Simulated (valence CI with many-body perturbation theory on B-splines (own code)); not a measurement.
# Hyperfine factors and g values of No86+

Calculated by configuration interaction combined with many-body perturbation theory (CI+MBPT): six valence electrons over a frozen Dirac-Fock core [Ne], a basis of 9 s, 9 p, 8 d, 6 f, 3 g, 1 h functions for each j, with the one-electron correlation potential Σ1 (screened to all orders), the two-electron term Σ2, the three-electron term Σ3, Breit, model QED; selected single and double excitations, second order for the rest, scaled by the run's own slope (own B-spline code, finite nucleus).

No measured spectrum was set against this ion. As an estimate, large intervals hold to a few tenths of a per cent, small ones and those within an open d or f shell to about a per cent. Among the levels kept, up to 1400 cm⁻¹ of a level comes from second order outside the variational space, and about a tenth of that is noise between levels of different J, which matters for small intervals.

A/g_I is the dipole constant over the nuclear g factor μ/I (μ in nuclear magnetons, uniformly magnetised nucleus), B/Q the quadrupole constant per barn. Both hold the static response of the core; the bare values leave it out. Large factors of s and p1/2 electrons are usually good to 5 to 10 %; those of open d and f shells near neutrality can be off by tens of per cent, and small factors of p3/2, d and f electrons come from cancelling terms and can be off by a factor of two or in sign, in half-filled shells by more. B is blank for J = 1/2, where it vanishes, and for nearly pure S terms. Energies count from the lowest level. Levels with J = 0 are left out.

Levels are named by their leading jj configuration (3d3/2^4 stands for four electrons in 3d with j = 3/2), which in mixed levels can hold well under half, so a name can repeat and another be missing. Letters in brackets count levels of one name in rising energy.

```csv
Level,E (eV),g,A/g_I (MHz),A/g_I bare,B/Q (MHz/b),B/Q bare
(3s^2 3p1/2^2 3p3/2^2) J=2,0.0,1.309,656000,650000,41200,40800
(3s^2 3p1/2^2 3p3/2 3d3/2) J=2,358.0,1.033,505000,509000,-7320,-6990
(3s^2 3p1/2^2 3p3/2 3d3/2) J=3,371.3,1.049,503000,508000,1680000,1670000
(3s^2 3p1/2^2 3p3/2 3d3/2) J=1,372.0,1.056,499000,504000,-679000,-676000
(3s^2 3p1/2^2 3p3/2 3d5/2) J=4,714.8,1.227,327000,329000,1670000,1660000
(3s^2 3p1/2^2 3p3/2 3d5/2) J=2,729.0,1.198,177000,184000,-952000,-941000
(3s^2 3p1/2^2 3d3/2^2) J=2,731.8,0.759,356000,370000,3510,3720
(3s^2 3p1/2^2 3p3/2 3d5/2) J=3,754.4,1.205,286000,289000,-166000,-161000
(3s^2 3p1/2^2 3p3/2 3d5/2) J=1,772.8,1.061,-261000,-244000,213000,213000
(3s^2 3p1/2^2 3d3/2 3d5/2) J=3,1097.7,1.057,196000,206000,66300,66400
(3s^2 3p1/2^2 3d3/2 3d5/2) J=2,1114.0,1.146,151000,159000,-127000,-131000
(3s^2 3p1/2^2 3d3/2 3d5/2) J=4,1119.2,1.030,215000,226000,485000,493000
(3s^2 3p1/2^2 3d3/2 3d5/2) J=1,1123.5,1.482,-34700,-32700,92700,94000
(3s^2 3p1/2^2 3d5/2^2) J=4,1475.9,1.169,133000,140000,203000,205000
(3s^2 3p1/2^2 3d5/2^2) J=2,1491.4,1.182,132000,140000,-137000,-138000
(3s^2 3p1/2 3p3/2^3) J=1,1754.7,1.477,-2410000,-2370000,-728000,-721000
(3s^2 3p1/2 3p3/2^3) J=2,1767.2,1.133,3740000,3690000,-1500000,-1490000
(3s 3p1/2^2 3p3/2^3) J=2,2067.3,1.420,7690000,7560000,-1300000,-1290000
(3s^2 3p1/2 3p3/2^2 3d3/2) J=1 [a],2083.9,1.147,-3520000,-3450000,-423000,-421000
(3s^2 3p1/2 3p3/2^2 3d3/2) J=2 [a],2096.2,1.033,1700000,1690000,-699000,-693000
(3s^2 3p1/2 3p3/2^2 3d3/2) J=3 [a],2106.7,1.037,1720000,1710000,88100,90100
(3s^2 3p1/2 3p3/2^2 3d3/2) J=1 [b],2108.6,1.072,1410000,1400000,-382000,-378000
(3s^2 3p1/2 3p3/2^2 3d3/2) J=4,2115.4,1.023,2090000,2070000,269000,275000
(3s^2 3p1/2 3p3/2^2 3d3/2) J=2 [b],2139.2,0.772,3360000,3320000,881000,880000
(3s^2 3p1/2 3p3/2^2 3d3/2) J=3 [b],2161.7,1.141,-136000,-123000,130000,131000
(3s^2 3p1/2 3p3/2^2 3d3/2) J=2 [c],2178.4,1.241,1770000,1750000,-227000,-229000
(3s^2 3p1/2 3p3/2^2 3d3/2) J=1 [c],2189.0,1.238,-617000,-598000,868000,862000
(3s^2 3p1/2 3p3/2^2 3d3/2) J=1 [d],2211.3,1.056,-3170000,-3100000,-686000,-677000
(3s 3p1/2^2 3p3/2^2 3d3/2) J=2 [a],2403.5,1.367,6310000,6210000,-443000,-444000
(3s 3p1/2^2 3p3/2^2 3d3/2) J=1 [a],2408.9,1.667,5490000,5400000,-306000,-302000
(3s 3p1/2^2 3p3/2^2 3d3/2) J=3,2418.3,1.265,5040000,4970000,14000,11000
(3s 3p1/2^2 3p3/2^2 3d3/2) J=4,2424.0,1.183,4470000,4400000,417000,420000
(3s 3p1/2^2 3p3/2^2 3d3/2) J=1 [b],2443.4,1.052,2930000,2900000,7630,5500
(3s^2 3p1/2 3p3/2^2 3d5/2) J=4 [a],2447.1,1.287,-816000,-797000,366000,367000
(3s^2 3p1/2 3p3/2^2 3d5/2) J=3 [a],2447.9,1.301,-1220000,-1200000,157000,158000
```

Run time: the run behind this took 6.2 min (wall time) on one thread of Intel Xeon at 2.3 GHz. The host was shared with other jobs.
